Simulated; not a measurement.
Isolated molecules relaxed with PBE0-D4/def2-TZVP; ΔE leaves out vibrations. CCSD(T)/CBS adds triple-zeta CCSD(T) − MP2 to the extrapolated MP2 energy (def2 sets, frozen cores). DFT in def2-TZVPP. B3LYP here is the variant with VWN-RPA as its local correlation; programs differ in this. For Br outer-core shells are correlated without core-valence functions, which leaves a few kJ/mol of doubt a bond. Scalar relativity is left out up to krypton. One conformer a species, not always the lowest. Close contacts that the SMILES don't draw, and that count in the energies: Br···B 2.32 Å in `BCBr`.

`COB(Br)C(C)C` + `BCBr` → `COB(Br)Br` + `BCC(C)C`  (redistribution)

(1) Is it downhill or uphill in electronic energy at CCSD(T)/CBS, and by how much? (Best estimate.)

(2) What do these levels give: PBE-D4, BLYP-D4, r2SCAN-D4, B3LYP-D4, r2SCAN0-D4, ωB97M-V, revPBE, PBE0, HF/def2-TZVPP, HF/def2-QZVPP, MP2/def2-QZVPP, HF/CBS(def2)? (Best estimate.)

Largest T1 diagnostic among the species: 0.010.

Answers

(1) The program gave: Downhill: ΔE = -74.4 kJ/mol.

(2) The program gave: PBE-D4 -67.2, BLYP-D4 -69.4, r2SCAN-D4 -74.2, B3LYP-D4 -74.0, r2SCAN0-D4 -76.7, ωB97M-V -74.4, revPBE -71.0, PBE0 -74.7, HF/def2-TZVPP -93.4, HF/def2-QZVPP -93.5, MP2/def2-QZVPP -76.9, HF/CBS(def2) -93.5 kJ/mol.

The D4 term adds +3.4 kJ/mol with B3LYP and +2.2 kJ/mol with PBE0; it sums over pairs of atoms, weighted by their polarisabilities, and B3LYP, whose exchange is more repulsive, gets the larger term. From PBE to PBE0 (25 % exact exchange), in def2-TZVPP and without D4, ΔE moves by −5.3 kJ/mol.

Wall-clock times of runs on species here (7 to 17 atoms): BLYP-D4/def2-TZVPP single point (4 runs), 0.8 to 14 s each on 2 to 4 threads, plus one NVIDIA H100 GPU for one of the runs; PBE0-D4/def2-TZVP vibrational analysis (3 runs), 34 s to 4.3 min each on 2 to 4 threads. They ran on AMD EPYC 9R45 or Arm Neoverse V1 (where recorded). Some hosts and some GPUs were shared with other jobs. The program was a development build.
